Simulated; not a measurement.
The numbers below are computed, except where a source is named.
Species: Es29+. Configuration: [Xe] 4f14 5d2. Level of theory: scalar-relativistic Kohn-Sham, BLYP, spin-polarised, spherical densities, finite nucleus; open shells are filled with parallel spins first (spin-orbit coupling, left out, can overturn this in heavy ions); Fermi nuclear charge, rms radius 5.85 fm (estimated from 0.836 A^(1/3) + 0.57 fm) (a radial shooting solver on a logarithmic mesh with Libxc functionals).

Normalised radial functions P(r) = r R(r), r in bohr:

r	5s down	5p up
0.000509	0.1370	0.0029
0.0006627	0.1618	0.0044
0.000863	0.1897	0.0066
0.001124	0.2204	0.0100
0.001463	0.2531	0.0152
0.001905	0.2861	0.0229
0.002481	0.3167	0.0344
0.003205	0.3398	0.0507
0.004173	0.3506	0.0752
0.005434	0.3396	0.1101
0.007075	0.2959	0.1586
0.009213	0.2089	0.2228
0.012	0.0718	0.3023
0.01562	-0.1107	0.3900
0.02034	-0.3118	0.4674
0.02649	-0.4733	0.4996
0.03449	-0.5076	0.4367
0.04491	-0.3299	0.2315
0.05848	0.0682	-0.1161
0.07554	0.5172	-0.4894
0.09836	0.7246	-0.6848
0.1281	0.3735	-0.4418
0.1668	-0.4307	0.2356
0.2172	-1.0067	0.8792
0.2828	-0.6256	0.8102
0.3682	0.5815	-0.1384
0.4794	1.5629	-1.2432
0.6243	1.5191	-1.5709
0.8129	0.7996	-1.0344
1.059	0.2257	-0.3717
1.378	0.0309	-0.0672
1.795	0.0017	-0.0051

5s down: eigenvalue -1156.2 eV, 4 radial nodes at r = 0.0134, 0.0563, 0.146, 0.328 bohr, <r> = 0.550 bohr, 90 % of the charge inside 0.767 bohr. 5p up: eigenvalue -996.66 eV, 3 radial nodes at r = 0.0540, 0.154, 0.357 bohr, <r> = 0.605 bohr, 90 % of the charge inside 0.846 bohr.

Timing: the run behind this took 0.35 s of wall time on one thread (processor not recorded).
